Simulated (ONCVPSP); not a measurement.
Building the ONCV potential for niobium (PBEsol, scalar-relativistic).

* Element: Nb (Z = 41)
* Generator: ONCVPSP 4.0.1
* Type: optimised norm-conserving Vanderbilt (ONCV)
* Functional: PBEsol
* Relativity: scalar-relativistic
* Frozen core: [Ar] 3d10
* Valence charge: 13
* Reference configuration: 4s2 4p6 4d5
* Partial waves: 4s: rc 1.25 bohr, ncon 4, nbas 8, qcut 5.8 1/bohr, 2 projectors, debl 2.4 Ha; 4p: rc 1.50 bohr, ncon 4, nbas 8, qcut 7.6 1/bohr, 1 projector; 4d: rc 2.90 bohr, ncon 4, nbas 9, qcut 4.2 1/bohr, 2 projectors, debl 3.8 Ha; f scattering state at 0.17 Ha: rc 2.55 bohr, ncon 5, nbas 8, qcut 5 1/bohr, 2 projectors, debl 1.5 Ha
* Local potential: polynomial inside 1.05 bohr (lpopt 5, dvloc0 0 Ha)
* Core correction: none

All-electron outer shells of the reference configuration (PBEsol, scalar-relativistic, ld1.x):

```
shell  level (eV)  outermost node (bohr)  outermost maximum (bohr)
   4s      -56.54                   0.53                      1.04
   4p      -32.78                   0.54                      1.12
   4d       -1.91                   0.55                      1.53
```

(1) Estimate the cutoffs (Ha) at which the residual kinetic energy of the hardest occupied pseudo-wave falls to 1 and 0.1 mHa per electron.

(2) Does the potential have ghost states?

(3) Which valence shell sets the plane-wave cutoff?

Answers

(1) 87 Ha and 113 Ha.

(2) No bound ghost flagged; GHOST(+) flagged for s at 163.3 eV, d at 310.7 eV.

(3) 4s: 87 Ha for 1 mHa per electron, against 22 Ha for 4p.

Its largest configuration-test error is +22 meV (4s2 4p6 4d4 5s1). 1 of 4 tests not solved or not reliable.

The ONCVPSP run behind this needed 6.1 s (wall time) on one thread (processor not recorded).
